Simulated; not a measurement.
Breaking the Pb1–H2 bond in H2OPb (SMILES [OH][PbH]) (multiplicity 1 held, fragments rigid). Energies count from the point at 1.879 Å.
Geometry at that point (charge 0, multiplicity 1):
```xyz
4

Pb    -0.120    -0.102     0.141
H     -1.486     0.021    -1.143
O      1.299     0.894    -1.058
H      0.945     1.158    -1.914
```

```tsv
level	energy at R = 6.012 Å (kcal/mol)	cost
R-HF/def2-SVP	129.07	-
U-HF/def2-SVP	39.95	-
R-MP2/def2-SVP	79.48	-
U-MP2/def2-SVP	52.93	-
R-SCS-MP2/def2-SVP	70.38	-
U-SCS-MP2/def2-SVP	55.26	-
R-CCSD/def2-SVP	63.09	-
U-CCSD/def2-SVP	56.57	-
R-CCSD(T)/def2-SVP	44.43	-
U-CCSD(T)/def2-SVP	56.75	-
R-CCSDT/def2-SVP	57.50	-
R-CCSDT(Q)/def2-SVP	56.74	-
CASSCF(2,2)/def2-SVP	52.44	-
SC-NEVPT2 on CASSCF(2,2)/def2-SVP	54.69	×1
FIC-NEVPT4(SD) on CASSCF(2,2)/def2-SVP	56.51	×1
FIC-MRCISD on CASSCF(2,2)/def2-SVP	56.78	-
FIC-MRCISD+Q on CASSCF(2,2)/def2-SVP	57.16	×1
```

The rows run from 39.95 (U-HF/def2-SVP) to 129.07 kcal/mol (R-HF/def2-SVP). In def2-SVP the value moves R-HF 129.07, R-MP2 79.48, R-CCSD 63.09, R-CCSD(T) 44.43, a shift of -84.65 from R-HF to R-CCSD(T). At this stretched bond restricted coupled cluster breaks down: R-CCSD ends too high and R-CCSD(T) falls too low, which is a failure of these methods on a closed-shell reference and not the bond's true energy (U-CCSD(T) gives 56.75, R-CCSDT(Q) 56.74 and FIC-MRCISD+Q 57.16 kcal/mol).

Restricted levels (R-, RO-) in cc, def2 and unpolarised 6-31G sets keep to the state of the molecule at rest. Unrestricted levels (U-) break spin symmetry where that is lower. Active spaces are followed from a long bond inwards. Curves can end on different states.

Correlated levels freeze the cores. Filled d and f shells under p-block atoms count as core.

Doubts at one or more of the structures used: a restricted determinant that unrestricted orbitals would lower (R-HF/def2-SVP, R-MP2/def2-SVP, R-SCS-MP2/def2-SVP, R-CCSD/def2-SVP, R-CCSD(T)/def2-SVP, R-CCSDT/def2-SVP, R-CCSDT(Q)/def2-SVP); a spin-contaminated determinant (U-HF/def2-SVP, U-MP2/def2-SVP, U-SCS-MP2/def2-SVP, U-CCSD/def2-SVP, U-CCSD(T)/def2-SVP); other coupled-cluster roots lie near (R-CCSD/def2-SVP, R-CCSD(T)/def2-SVP, R-CCSDT/def2-SVP, R-CCSDT(Q)/def2-SVP); T1 above 0.05 (R-CCSD/def2-SVP, R-CCSD(T)/def2-SVP, R-CCSDT/def2-SVP, R-CCSDT(Q)/def2-SVP).

The values were computed with an electronic-structure code (Gaussian orbitals).  In def2 rows elements past Kr take small-core potentials, without spin–orbit coupling.

Costs are rough ratios of core time to FIC-NEVPT4(SD) on CASSCF(2,2)/def2-SVP (about 1.6 s over the structures, on one shared machine); a dash marks a level with no comparable run of its own.

The program is an electronic-structure code.
